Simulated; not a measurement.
Species: neutral palladium. Configuration: [Ar] 3d10 4p6 4d10 5s2 (not the ground configuration). All-electron calculation, scalar-relativistic Kohn-Sham, r2SCAN, spin-unpolarised, spherical densities, finite nucleus; meta-GGA in the generalised Kohn-Sham scheme; Fermi nuclear charge, rms radius 4.5318 fm. Program: a radial shooting solver on a logarithmic mesh with Libxc functionals.

X-ray form factor f0, the Fourier transform of the density (f0(0) = 46):

sin(theta)/lambda (1/angstrom),f0 (electrons)
0.05,45.065
0.1,42.699
0.15,39.721
0.2,36.680
0.25,33.811
0.3,31.199
0.4,26.851
0.5,23.609
0.6,21.211
0.8,17.753
1,14.909
1.25,11.752
1.5,9.264
2,6.447

Timing: the run behind this took 0.09 s of wall time on one thread (processor not recorded).
